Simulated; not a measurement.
Two isomers of CH7BO2Si: A = `CB(O)[SiH2]O`, B = `OCBO[SiH3]`.

Program: an electronic-structure code. Geometries: PBE0-D4/def2-TZVP. ΔE: electronic, gas phase. CCSD(T)/CBS is the MP2 limit (def2-TZVPP, def2-QZVPP) plus CCSD(T) − MP2 in def2-TZVPP, frozen cores. DFT in def2-TZVPP. B3LYP here is the variant with VWN-RPA as its local correlation; programs differ in this. Each species was taken in one conformer, which may not be the lowest.

A:

```xyz
12

C     1.979    0.311   -0.215
B     0.546    0.128    0.378
O     0.364    0.231    1.718
Si   -1.164   -0.262   -0.654
O    -2.261   -0.319    0.603
H     1.993    1.140   -0.932
H     2.734    0.502    0.552
H     2.276   -0.575   -0.786
H    -0.559    0.102    1.972
H    -1.166   -1.554   -1.407
H    -1.559    0.787   -1.644
H    -3.183   -0.493    0.414
```

B:

Z-matrix (Å, degrees):
```
C
B 1 1.568
O 1 1.415 2 111.4
H 1 1.103 2 108.1 3 123.3
H 1 1.103 2 107.9 3 -123.2
O 2 1.354 1 117.8 3 -179.5
H 2 1.203 1 122.0 3 0.5
H 3 0.959 1 108.7 2 -180.0
Si 6 1.654 2 132.1 1 179.9
H 9 1.482 6 108.1 2 121.7
H 9 1.483 6 108.2 2 -119.6
H 9 1.485 6 110.3 2 1.0
```

Task: Which isomer does CCSD(T)/CBS put lower? Give the gap. (Estimate.)

Result: Computed: A, by 94.0 kJ/mol.

Task: Give E(B) − E(A) in kJ/mol with PBE-D4, B3LYP, B2PLYP, r2SCAN-D4, CCSD(T)/def2-TZVPP, CCSD/def2-TZVPP, PBE0-D4. (Best estimate.)

Result: The calculation gave: PBE-D4 107.1, B3LYP 86.7, B2PLYP 88.8, r2SCAN-D4 100.4, CCSD(T)/def2-TZVPP 91.7, CCSD/def2-TZVPP 87.7, PBE0-D4 101.5. None reverses the order clearly.

Largest T1 diagnostic: 0.013.

The D4 term adds +3.2 kJ/mol with B3LYP and +1.7 kJ/mol with PBE0; it sums over pairs of atoms, weighted by their polarisabilities, and B3LYP, whose exchange is more repulsive, gets the larger term. From PBE to PBE0 (25 % exact exchange), in def2-TZVPP and without D4, E(B) − E(A) moves by −5.4 kJ/mol.

Wall-clock times of runs on species here (12 atoms): PBE-D4/def2-TZVPP single point (2 runs), 2.6 to 2.7 s each; PBE0-D4/def2-TZVPP single point (2 runs), 2.8 to 3 s each; r2SCAN-D4/def2-TZVPP single point (2 runs), 4.9 to 5.5 s each; PBE0-D4/def2-TZVP relaxation (2 runs), 25 to 32 s each; PBE0-D4/def2-TZVP vibrational analysis, 2.8 min; CCSD(T)/def2-TZVPP single point (2 runs), 3.1 to 3.4 min each. They ran on 4 threads of Arm Neoverse V1. The hosts were shared, and the program was a development build.
